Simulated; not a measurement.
A set of 12 reactions (ligand exchange), with CCSD(T)/CBS values in kJ/mol:

```json
{"reaction": "`F[SiH2][GeH2][SiH3]` + `N[SiH](F)F` → `F[SiH2]N[SiH](F)F` + `[SiH3][GeH3]`", "ΔE": "-63.0"}
{"reaction": "`C[SiH2]C1N=CO1` + `CC(=O)O` → `C[SiH2]OC(C)=O` + `C1=NCO1`", "ΔE": "-92.4"}
{"reaction": "`CC[O][GaH2]` + `OCC(F)(F)F` → `FC(F)(F)C[O][GaH2]` + `CCO`", "ΔE": "-10.9"}
{"reaction": "`OB[SiH]1SS1` + `BCS` → `BCSBO` + `[SiH2]1SS1`", "ΔE": "-113.3"}
{"reaction": "`B[CH2][GeH2][SiH3]` + `O[Si]S` → `[SiH3]O[Si]S` + `B[CH2][GeH3]`", "ΔE": "-82.5"}
{"reaction": "`C#C[BH][ZnH]` + `BS` → `B[S][ZnH]` + `BC#C`", "ΔE": "-112.6"}
{"reaction": "`[SiH3]C(Br)Br` + `S[SiH2]S` → `[SiH3]S[SiH2]S` + `BrCBr`", "ΔE": "-64.9"}
{"reaction": "`B/C=C\\[SiH](N)F` + `[NH2][GeH2][OH]` → `[NH2][GeH2][O][SiH](N)F` + `BC=C`", "ΔE": "-150.3"}
{"reaction": "`O[SiH2]O[SiH](O)O` + `BN` → `BN[SiH2]O` + `O[SiH](O)O`", "ΔE": "73.3"}
{"reaction": "`B[SiH2]O` + HI → `O[SiH2]I` + BH₃", "ΔE": "-118.6"}
{"reaction": "`FC[SiH3]` + `OB(O[SiH3])O[SiH3]` → `[SiH3]OB(O[SiH3])O[SiH3]` + `CF`", "ΔE": "-126.1"}
{"reaction": "`[InH2][CH]1BO1` + NH₃ → `[NH2][InH2]` + `B1CO1`", "ΔE": "-39.3"}
```

Gas-phase electronic energies from the program, PBE0-D4/def2-TZVP geometries. CCSD(T)/CBS adds triple-zeta CCSD(T) − MP2 to the extrapolated MP2 energy (def2 sets, frozen cores). This one scheme is used for every species. Functionals use def2-TZVPP. B3LYP here is the variant with VWN-RPA as its local correlation; programs differ in this. Elements past krypton have def2 core potentials. For Br, Ga, Ge, I, In outer-core shells are correlated without core-valence functions, which leaves a few kJ/mol of doubt a bond. Scalar relativity is left out up to krypton. One conformer a species, not always the lowest. Close contacts that the SMILES don't draw, and that count in the energies: S···B 2.14 Å in `BCSBO`.

**Question.** Give the mean, mean absolute and largest difference (level minus CCSD(T)/CBS, kJ/mol) for: PBE-D4, B3LYP-D4, B2PLYP, PBE, r2SCAN, HF/def2-TZVPP, MP2/def2-TZVPP, SCS-MP2/def2-TZVPP, CCSD(T)/def2-TZVPP, MP2/def2-QZVPP, SCS-MP2/def2-QZVPP, HF/CBS(def2), MP2/CBS(def2), CCSD/CBS(def2). (An estimate is asked.)

**Answer.** The program gave:
| level | mean | mean absolute | largest |
| --- | --- | --- | --- |
| PBE-D4 | 9.2 | 11.5 | 24.6 |
| B3LYP-D4 | 2.1 | 3.5 | 10.4 |
| B2PLYP | -0.5 | 2.7 | -8.0 |
| PBE | 9.4 | 11.4 | 22.4 |
| r2SCAN | 1.6 | 3.8 | -8.1 |
| HF/def2-TZVPP | -8.7 | 15.2 | -39.0 |
| MP2/def2-TZVPP | -3.7 | 4.0 | -12.4 |
| SCS-MP2/def2-TZVPP | -3.8 | 3.8 | -12.8 |
| CCSD(T)/def2-TZVPP | 0.4 | 2.3 | 8.2 |
| MP2/def2-QZVPP | -4.2 | 4.3 | -13.3 |
| SCS-MP2/def2-QZVPP | -4.3 | 4.3 | -13.5 |
| HF/CBS(def2) | -9.5 | 16.3 | -42.3 |
| MP2/CBS(def2) | -4.1 | 4.3 | -16.6 |
| CCSD/CBS(def2) | -0.6 | 2.1 | 7.8 |

The largest T1 diagnostic in the set is 0.017, for `B[S][ZnH]` (customary mark 0.02).

CCSD(T)/CBS is a level of theory with its own doubt, and the functionals carry their triple-zeta basis error, so these figures describe this set and don't rank the functionals.

Wall-clock times of runs on species here (2 to 16 atoms): PBE-D4/def2-TZVPP single point (48 runs), 0.4 to 16 s each on 2 to 4 threads, plus one NVIDIA H100 GPU for 5 of the runs; PBE0-D4/def2-TZVPP single point (48 runs), 0.35 to 16 s each on 2 to 4 threads, plus one NVIDIA H100 GPU for 5 of the runs; CCSD(T)/def2-QZVPP single point (11 runs), 2.6 s to 9 min each on 2 threads, plus one NVIDIA H100 GPU for 3 of the runs; MP2/def2-QZVPP single point (35 runs), 5.5 s to 19 min each on 2 to 4 threads, plus one NVIDIA H100 GPU for 5 of the runs; PBE0-D4/def2-TZVP relaxation (48 runs), 2 s to 4.3 min each on 2 to 4 threads, plus one NVIDIA H100 GPU for 5 of the runs; PBE0-D4/def2-TZVP vibrational analysis (37 runs), 3.5 s to 9.8 min each on 2 to 4 threads, plus one NVIDIA H100 GPU for one of the runs. They ran on various AMD EPYC, Arm Neoverse and Intel Xeon processors (where recorded). Some hosts and some GPUs were shared with other jobs. The program was a development build.
